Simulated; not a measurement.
Question: Species: neutral tennessine. Configuration: [Rn] 5f13.5 6d10 7s2 7p5.5 (fractional occupations, a model configuration). Method: scalar-relativistic Kohn-Sham, PBE, spin-polarised, spherical densities, point nucleus; open shells are filled with parallel spins first (spin-orbit coupling, left out, can overturn this in heavy ions); computed with a radial shooting solver on a logarithmic mesh with Libxc functionals. Some entries of the table are withheld. Estimate them.

orbital  occ.  eigenvalue (Ry)  <1/r> (bohr^-1)
1s up       1        -16189.60            222.6
1s down     1        -16189.60            222.6
2s up       1        -3379.107            52.08
2s down     1        -3379.107            52.08
2p up       3        -2411.769            33.36
2p down     3        -2411.768            33.36
3s up       1        -915.6459            18.04
3s down     1        -915.6344            18.04
3p up       3        -660.0891            13.09
3p down     3        -660.0755            13.09
3d up       5        -526.7110            11.66
3d down     5        -526.6997            11.66
4s up       1        -268.7799            7.782
4s down     1        -268.7712            7.781
4p up       3        -186.6301            5.984
4p down     3        -186.6236            5.984
4d up       5        -136.0044            5.321
4d down     5        -135.9970            5.321
4f up       7        -90.82455            4.944
4f down     7        -90.81294            4.944
5s up       1        -74.09930            3.684
5s down     1        -74.07051            3.685
5p up       3        -46.52663            2.892
5p down     3        -46.49066            2.893
5d up       5        -27.72368            2.481
5d down     5        -27.68636            2.481
6s up       1        -15.81172            1.728
6s down     1        -15.78646            1.727
5f up       7        -10.75273            2.075
5f down   6.5        -10.71711            2.075
6p up       3         -7.83720            1.307
6p down     3         -7.82288            1.306
6d up       5              (1)              (2)
6d down     5              (3)              (4)
7s up       1         -1.95817           0.7140
7s down     1         -1.94249           0.7154
7p up       3         -0.49533           0.4541
7p down   2.5         -0.47472           0.4529

Answer: 
(1) 6d up eigenvalue (Ry): -2.46643
(2) 6d up <1/r> (bohr^-1): 0.9768
(3) 6d down eigenvalue (Ry): -2.45655
(4) 6d down <1/r> (bohr^-1): 0.9769

Timing: the calculation behind this took 0.44 s on one thread (processor not recorded).
